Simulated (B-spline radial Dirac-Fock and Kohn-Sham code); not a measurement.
**Magnetic form factor of the 5f shell of Cm³⁺**

System: curium as Cm³⁺, [Rn] 5f5 7s2 (not the ground configuration).

The computed values come from a B-spline atomic structure program: configuration-average Dirac-Fock orbitals. ⟨j_K⟩ is the integral of the 5f radial density with the spherical Bessel function j_K(4πsr), s = sin θ/λ.

Hund's rules give S = 5/2, L = 5, J = 5/2 for 5f5, so g = 0.286, and the dipole approximation is F = ⟨j0⟩ + C₂⟨j2⟩ with C₂ = (2 − g)/g = 6.000.

```
s (Å⁻¹)     ⟨j0⟩     ⟨j2⟩    ⟨j4⟩    ⟨j6⟩  F (dipole)
      0   1.0000   0.0000  0.0000  0.0000      1.0000
   0.05   0.9739   0.0104  0.0000  0.0000      1.0361
    0.1   0.9000   0.0391  0.0007  0.0000      1.1343
   0.15   0.7895   0.0797  0.0032  0.0001      1.2678
    0.2   0.6580   0.1242  0.0088  0.0004      1.4031
   0.25   0.5207   0.1648  0.0181  0.0014      1.5096
    0.3   0.3904   0.1962  0.0308  0.0033      1.5674
   0.35   0.2756   0.2154  0.0459  0.0065      1.5682
    0.4   0.1806   0.2223  0.0619  0.0112      1.5147
   0.45   0.1066   0.2182  0.0772  0.0171      1.4160
    0.5   0.0522   0.2054  0.0905  0.0240      1.2849
    0.6  -0.0084   0.1640  0.1085  0.0392      0.9757
    0.7  -0.0255   0.1160  0.1135  0.0533      0.6707
    0.8  -0.0200   0.0728  0.1075  0.0638      0.4170
    0.9  -0.0063   0.0394  0.0943  0.0696      0.2303
      1   0.0079   0.0167  0.0774  0.0707      0.1078
    1.1   0.0188   0.0031  0.0600  0.0680      0.0374
    1.2   0.0254  -0.0034  0.0438  0.0623      0.0051
    1.4   0.0279  -0.0037  0.0190  0.0468      0.0054
    1.6   0.0220   0.0025  0.0050  0.0306      0.0369
```

Radial moments of the shell: ⟨r²⟩ = 1.435, ⟨r⁴⟩ = 3.683, ⟨r⁶⟩ = 15.82 in powers of bohr.
